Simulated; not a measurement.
Results at the PBE0-D4/def2-TZVP geometry: ideal-gas entropy at 298 K and 1 bar (rigid rotor, harmonic PBE0-D4/def2-TZVP) 344 J/(mol·K); size of the dipole moment (ωB97M-V/def2-TZVPP) 1.50 D; HOMO–LUMO gap (PBE/def2-TZVPP) 6.40 eV.

Each molecule was computed in one conformer, which needn't be the lowest.

**Question.** Which molecule gave them?
A. `CB[SiH3]`
B. `COBCl`
C. `CCB(C)O`
D. `COBBr`

**Answer.** C. The others give `COBCl`: 303, 2.69, 6.07; `CB[SiH3]`: 316, 1.22, 3.89; `COBBr`: 315, 2.93, 5.41.

Wall times of runs on species here: PBE0-D4/def2-TZVP vibrational analysis (4 runs), 51 s to 3.1 min each. They ran on 2 to 4 threads of Arm Neoverse V2 (where recorded). Some shared hosts; development build.
